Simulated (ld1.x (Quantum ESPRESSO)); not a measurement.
Building the PAW potential for mercury (Hg) (LDA (PZ), scalar-relativistic).

ld1.x (Quantum ESPRESSO) 7.5 was run on this input:

```
&input
   title='Hg', zed=80., rel=1, dft='PZ', iswitch=3,
   config='[Xe] 4f14 5d10 6s2 6p0',
   nld=4, rlderiv=2.00, eminld=-11.0, emaxld=5.0, deld=0.04
 /
 &inputp
   pseudotype=3, lpaw=.true., tm=.true., lloc=-1, rcloc=0.40,
   nlcc=.true.,
   which_augfun='PSQ', rmatch_augfun_nc=.true.,
   file_pseudopw='Hg.UPF', file_wfcaegen='ae.wfc', file_wfcncgen='nc.wfc', file_beta='beta', file_chi='chi', file_wfcusgen='us.wfc'
 /
8
5S  1  0   2.00   0.00  1.15  1.30  0.0
6S  2  0   2.00   0.00  1.15  1.30  0.0
5P  2  1   6.00   0.00  0.40  0.50  0.0
6P  3  1   0.00   0.00  0.40  0.50  0.0
5D  3  2  10.00   0.00  1.45  1.85  0.0
5D  3  2   0.00   0.20  1.45  1.85  0.0
4F  4  3  14.00   0.00  0.55  0.65  0.0
4F  4  3   0.00  -2.65  0.55  0.65  0.0
 &test
   configts(1)='4f14 5s2 5p6 5d10 6s2 6p0'
 /
```

Command:

```bash
ld1.x < Hg.in > Hg.out
```

The program printed (shortened: banner, matrices, multipoles, cross overlaps and the repeated all-electron block are left out):

```
[... start of the log left out ...]
     s(4P/4P) =  1.000000  <r> =   0.4258  <r2> =    0.2060  r(max) =   0.3938
     s(3D/3D) =  1.000000  <r> =   0.1651  <r2> =    0.0319  r(max) =   0.1361
     s(5S/5S) =  1.000000  <r> =   0.9003  <r2> =    0.9094  r(max) =   0.8232
     s(5P/5P) =  1.000000  <r> =   1.0386  <r2> =    1.2205  r(max) =   0.9212
     s(4D/4D) =  1.000000  <r> =   0.4492  <r2> =    0.2331  r(max) =   0.4037
     s(4F/4F) =  1.000000  <r> =   0.4826  <r2> =    0.2811  r(max) =   0.3653
     s(5D/5D) =  1.000000  <r> =   1.5015  <r2> =    2.6971  r(max) =   1.1682
     s(6S/6S) =  1.000000  <r> =   2.6781  <r2> =    8.2407  r(max) =   2.2100
     s(6P/6P) =  1.000000  <r> =   4.3563  <r2> =   22.8163  r(max) =   3.2559

     ------------------------ End of All-electron run ------------------------

     --------------------- Generating PAW atomic setup --------------------

      Generating local potential from pseudized AE potential:
      Matching radius rcloc =   0.4000

      Local pseudo, rcloc= 0.404 Estimated cut-off energy=   148.72 Ry

      Computing core charge for nlcc:

       r > 0.26 : true rho core
       r < 0.26 : rho core = a sin(br)/r    a= 257.29  b=   8.70

      Integrated core pseudo-charge :  25.55
      Wfc-us  5S rcutus= 1.307  Estimated cut-off energy=    31.70 Ry
      Wfc-us  6S rcutus= 1.307  Estimated cut-off energy=    61.44 Ry
      Wfc-us  5P rcutus= 0.506  Estimated cut-off energy=  2324.18 Ry
      l=   1 integral=    0.000025312 r(ikk)     0.572910005

 %%%%%%%%%%%%%%%%%%%%%%%%%%%%%%%%%%%%%%%%%%%%%%%%%%%%%%%%%%%%%%%%%%%%%%%%%%%%%%
     Error in routine compute_chi (1):
     chi too large beyond r_c
 %%%%%%%%%%%%%%%%%%%%%%%%%%%%%%%%%%%%%%%%%%%%%%%%%%%%%%%%%%%%%%%%%%%%%%%%%%%%%%

     stopping ...
```

The run stopped because the function χ = (ε − T − V_loc)φ does not vanish beyond the cutoff radius.

The run took about 0.17 s on one core of a shared server CPU.
